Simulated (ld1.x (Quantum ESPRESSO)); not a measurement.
**Pseudopotential generation for Os: ultrasoft, PBEsol, scalar-relativistic.**

osmium (Os), ultrasoft, made with ld1.x (Quantum ESPRESSO) 7.5 (PBEsol, scalar-relativistic). Core [Kr] 4d10, reference 4f14 5s2 5p6 5d6 6s2 6p0. Waves: 5s (bound): rcut 1.70, rcutus 2.00 bohr; 6s (bound): rcut 1.70, rcutus 2.00 bohr; 5p (bound): rcut 1.55, rcutus 1.80 bohr; 6p (bound, empty): rcut 1.55, rcutus 1.80 bohr; 5d (bound): rcut 2.05, rcutus 2.25 bohr; 5d channel at 1.55 Ry: rcut 2.05, rcutus 2.25 bohr; 4f (bound): rcut 0.70, rcutus 0.80 bohr; 4f channel at -2.2 Ry: rcut 0.70, rcutus 0.80 bohr. Local part: all-electron potential smoothed inside 0.60 bohr (lloc = -1). Core correction: none. Augmentation charge: PSQ, radius 0.60 bohr.

All-electron outer shells of the reference configuration (PBEsol, scalar-relativistic, ld1.x):

```json
{"shell": "4p", "level (eV)": "-471.27", "outermost node (bohr)": "0.23", "outermost maximum (bohr)": "0.42"}
{"shell": "4d", "level (eV)": "-272.70", "outermost node (bohr)": "0.21", "outermost maximum (bohr)": "0.44"}
{"shell": "5s", "level (eV)": "-91.60", "outermost node (bohr)": "0.51", "outermost maximum (bohr)": "0.91"}
{"shell": "4f", "level (eV)": "-52.02", "outermost node (bohr)": "–", "outermost maximum (bohr)": "0.40"}
{"shell": "5p", "level (eV)": "-50.86", "outermost node (bohr)": "0.55", "outermost maximum (bohr)": "1.03"}
{"shell": "5d", "level (eV)": "-6.29", "outermost node (bohr)": "0.60", "outermost maximum (bohr)": "1.36"}
{"shell": "6s", "level (eV)": "-6.19", "outermost node (bohr)": "1.20", "outermost maximum (bohr)": "2.48"}
{"shell": "6p", "level (eV)": "-1.23", "outermost node (bohr)": "1.44", "outermost maximum (bohr)": "3.51"}
```

(1) Is the overlap operator S = 1 + Σ q|β⟩⟨β| positive definite (Bessel basis up to 400 Ry)?

Results:

(1) No: its lowest eigenvalue is -1.286, in the d channel, so the generalised eigenproblem breaks down once the basis is large enough.

Its largest configuration-test error is -7.0 meV (4f14 5s2 5p6 5d6 6s1 6p0). Test run stopped at test 2 of 7 (negative rho).

The ghost test of this file was not conclusive. Its overlap operator is not positive definite in a basis up to 400 Ry (lowest eigenvalue s -0.33, p -0.47, d -1.29), so the file is unfit for use: the generalised eigenproblem breaks down once the basis is large enough, and its test numbers describe a broken file.

Cost: the run behind this took 2.8 s (wall time) on one thread (processor not recorded).
